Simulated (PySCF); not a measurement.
Family: icosahedral heteroboranes. All species are isolated molecules in the gas phase. Each species was relaxed from one start; no search for lower structures was made at this level. In the def2 sets, heavy atoms carry core potentials.

Computed with PBE-D3(BJ)/def2-SVPD // PBE0-D3(BJ)/def2-SVP run with PySCF. All candidates: neutral, multiplicity 1. Excitations are Tamm–Dancoff values on a coarser integration grid.

```yaml
HOMO–LUMO gap: 4.64 eV
LUMO: -2.78 eV
S1 excitation (TDA): 4.79 eV
```

**Question.** Say which member has these values.
(A) TeB11H11
(B) SB11H11
(C) ortho-As2B10H10
(D) NB11H12

**Answer.** C, ortho-As2B10H10. The others give NB11H12: 6.24 eV, -1.63 eV, 6.28 eV; TeB11H11: 4.40 eV, -3.22 eV, 4.41 eV; SB11H11: 5.35 eV, -2.56 eV, 5.43 eV
